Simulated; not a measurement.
C9H21NbO3S⁺, that is NbS(OiPr)3 with one electron fewer, relaxed as a doublet with UKS PBE-D4/def2-SVP, starting from the PBE-D4/def2-SVP geometry of the neutral singlet. Force threshold 0.03 eV/Å.

In the def2 sets Nb takes a core potential; there is no spin–orbit coupling.

Start:

```xyz
35

Nb   -0.070    0.009   -0.357
S     0.685    0.027    1.698
O     0.783   -1.370   -1.326
C     1.691   -2.472   -1.243
C     1.153   -3.513   -0.263
C     3.083   -1.966   -0.872
H     1.722   -2.914   -2.266
H     1.097   -3.081    0.758
H     1.812   -4.403   -0.233
H     0.137   -3.842   -0.561
H     3.433   -1.212   -1.605
H     3.063   -1.497    0.133
H     3.813   -2.801   -0.856
O     0.287    1.677   -1.171
C     0.800    2.996   -0.969
C     2.287    2.925   -0.630
C    -0.023    3.711    0.102
H     0.670    3.522   -1.942
H     2.435    2.378    0.324
H     2.715    3.942   -0.523
H     2.845    2.396   -1.429
H    -1.096    3.729   -0.177
H     0.080    3.187    1.074
H     0.320    4.758    0.228
O    -1.935   -0.296   -0.322
C    -3.074   -0.528    0.512
C    -3.295    0.674    1.428
C    -2.894   -1.838    1.276
H    -3.940   -0.624   -0.182
H    -2.428    0.798    2.109
H    -4.208    0.537    2.042
H    -3.411    1.602    0.834
H    -2.727   -2.680    0.574
H    -2.018   -1.766    1.954
H    -3.792   -2.065    1.884
```

```json
{"step": "1", "energy (eV)": "-28163.4058", "largest force component (eV/Å)": "2.427", "SCF passes": "106"}
{"step": "2", "energy (eV)": "-28163.6432", "largest force component (eV/Å)": "0.939", "SCF passes": "42"}
{"step": "3", "energy (eV)": "-28163.7621", "largest force component (eV/Å)": "0.384", "SCF passes": "37"}
{"step": "4", "energy (eV)": "-28163.7965", "largest force component (eV/Å)": "0.129", "SCF passes": "32"}
{"step": "5", "energy (eV)": "-28163.8233", "largest force component (eV/Å)": "0.427", "SCF passes": "32"}
{"step": "6", "energy (eV)": "-28163.8447", "largest force component (eV/Å)": "0.213", "SCF passes": "30"}
{"step": "7", "energy (eV)": "-28163.8685", "largest force component (eV/Å)": "0.157", "SCF passes": "31"}
{"step": "8", "energy (eV)": "-28163.8790", "largest force component (eV/Å)": "0.211", "SCF passes": "31"}
{"step": "9", "energy (eV)": "-28163.8890", "largest force component (eV/Å)": "0.107", "SCF passes": "32"}
{"step": "10", "energy (eV)": "-28163.8965", "largest force component (eV/Å)": "0.090", "SCF passes": "31"}
{"step": "11", "energy (eV)": "-28163.9008", "largest force component (eV/Å)": "0.055", "SCF passes": "31"}
{"step": "12", "energy (eV)": "-28163.9022", "largest force component (eV/Å)": "0.063", "SCF passes": "30"}
{"step": "13", "energy (eV)": "-28163.9034", "largest force component (eV/Å)": "0.034", "SCF passes": "34"}
{"step": "14", "energy (eV)": "-28163.9041", "largest force component (eV/Å)": "0.026", "SCF passes": "32"}
{"step": "15", "energy (eV)": "-28163.9048", "largest force component (eV/Å)": "0.020", "SCF passes": "32"}
{"step": "16", "energy (eV)": "-28163.9049", "largest force component (eV/Å)": "0.036", "SCF passes": "34"}
{"step": "17", "energy (eV)": "-28163.9053", "largest force component (eV/Å)": "0.033", "SCF passes": "32"}
{"step": "18", "energy (eV)": "-28163.9055", "largest force component (eV/Å)": "0.032", "SCF passes": "34"}
{"step": "19", "energy (eV)": "-28163.9057", "largest force component (eV/Å)": "0.014", "SCF passes": "33"}
{"step": "20", "energy (eV)": "-28163.9060", "largest force component (eV/Å)": "0.020", "SCF passes": "32"}
```

Force components are those of the run's own axes.

End:

Cartesian coordinates in Å:
```
Nb 0.1834 -0.0561 0.2934
S 1.0680 -0.1271 2.4413
O 0.9538 -1.3699 -0.7291
C 1.7307 -2.4798 -1.2514
C 1.3231 -3.7466 -0.5122
C 3.2084 -2.1326 -1.1374
H 1.4359 -2.5496 -2.3213
H 1.5844 -3.6776 0.5634
H 1.8587 -4.6169 -0.9402
H 0.2361 -3.9355 -0.6100
H 3.4422 -1.1926 -1.6747
H 3.5089 -2.0282 -0.0750
H 3.8168 -2.9414 -1.5882
O 0.6470 1.6172 -0.3161
C 0.8990 2.9468 -0.8229
C 2.3876 3.2402 -0.6747
C -0.0182 3.9299 -0.1105
H 0.6370 2.8944 -1.9048
H 2.6758 3.2637 0.3957
H 2.6147 4.2300 -1.1171
H 3.0006 2.4816 -1.1987
H -1.0832 3.6525 -0.2391
H 0.2157 3.9704 0.9726
H 0.1213 4.9446 -0.5324
O -1.6089 -0.3798 0.5592
C -3.0378 -0.5466 0.6893
C -3.6178 0.6846 1.3707
C -3.3028 -1.8628 1.4102
H -3.4128 -0.6148 -0.3579
H -3.2297 0.7793 2.4049
H -4.7209 0.5986 1.4215
H -3.3743 1.6081 0.8093
H -2.8400 -2.7150 0.8756
H -2.9081 -1.8270 2.4457
H -4.3946 -2.0421 1.4612
```

By distances, no bond broke or formed. The bond that changes most is Nb1–S2, from 2.19 to 2.32 Å (atoms count from 1).

The force fell under the threshold at step 14, but the optimiser went on. No frequencies were taken in this run, so the end may be a saddle point.

Run time 98 s (2 threads of AMD EPYC 7R13 on a shared host and a share (18 GiB) of an NVIDIA H100 80GB HBM3), peak host memory 1 GiB.
